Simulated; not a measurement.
Trial structure: [Si(Me)2]+, ligands placed rigidly round Si1: bent 90.

```xyz
9

Si     0.0035     0.0039    -1.4062
C      1.3677     0.0039    -0.0421
H      1.1818     0.8002     0.6778
H      2.3822     0.1327    -0.4230
H      1.3414    -0.9311     0.5163
C     -1.3587     0.0039    -0.0440
H     -1.7932    -0.9909     0.0643
H     -2.1726     0.6939    -0.2703
H     -0.9521     0.2836     0.9271
```
Charge +1, spin multiplicity 2.

Question: Does this structure survive relaxation with PBE0/def2-TZVP, unrestricted as run, and what comes out?

Answer: After 17 energy evaluations the energy has fallen by 21.3 kcal/mol and the intended bonds are there, in a shape that is bent, 121°. The end point (C2): minimum.

Final distances Si1–C2 1.833 Å, Si1–C6 1.833 Å; angles at Si1 121°.

At the end point <S²> = 0.75. Bonds are judged by distance (1.2 times the sum of covalent radii, 1.32 for bridging hydrogen, 1.5 where pieces are held stiffly; atoms across a flat four-ring of two O, N, S or halogen bridges, and doubly bridged s-block atoms, are not joined).
